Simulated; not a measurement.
Polarisabilities and homonuclear dispersion coefficients (atomic units). Method: non-relativistic Kohn-Sham, LDA (Slater exchange, Perdew-Wang correlation), spin-unpolarised, spherical densities, point nucleus; computed with a radial shooting solver on a logarithmic mesh with Libxc functionals. Response by self-consistent Sternheimer equations with the Hartree and adiabatic LDA kernel. For heavy and open-shell atoms this level of theory can miss by tens of per cent. "Uncoupled" leaves out the induced potential. Quadrupole and octupole values are given only where no p, d or f shell is open. The Sternheimer factor gamma scales a distant field gradient at the nucleus by 1 - gamma.

species	configuration	alpha1 (bohr^3)	alpha1, uncoupled	alpha2 (bohr^5)	alpha3 (bohr^7)	C6	C8	Sternheimer gamma	recommended alpha1
No2+	[Rn] 5f14	7.883	16.29	23.47	181.4	59.81	962.2	-130	-
Ar	[Ar]	12.00	17.97	61.57	692.1	70.49	1906	-32.9	11.083 +/- 0.007
Cf	[Rn] 5f10 7s2	225.4	439.4	-	-	3993	-	-	122 +/- 20
C	[He] 2s2 2p2	14.48	19.38	-	-	59.80	-	-	11.3 +/- 0.4
Yb+	[Xe] 4f14 6s1	73.76	106.5	1416	13910	592.5	43800	-17.3	-

Recommended values: Schwerdtfeger and Nagle, table of static dipole polarisabilities (2023 update), measured or computed.

Beside tabulated values, note that relativity, absent from the non-relativistic runs, is large for the heavy elements, and spin-unpolarised runs miss the spin-polarisation part of the exchange energy of open shells.

Cost: 5 timed runs behind this took 0.26 to 6.6 s of wall time each (median 1.6 s), on one thread (processor not recorded).
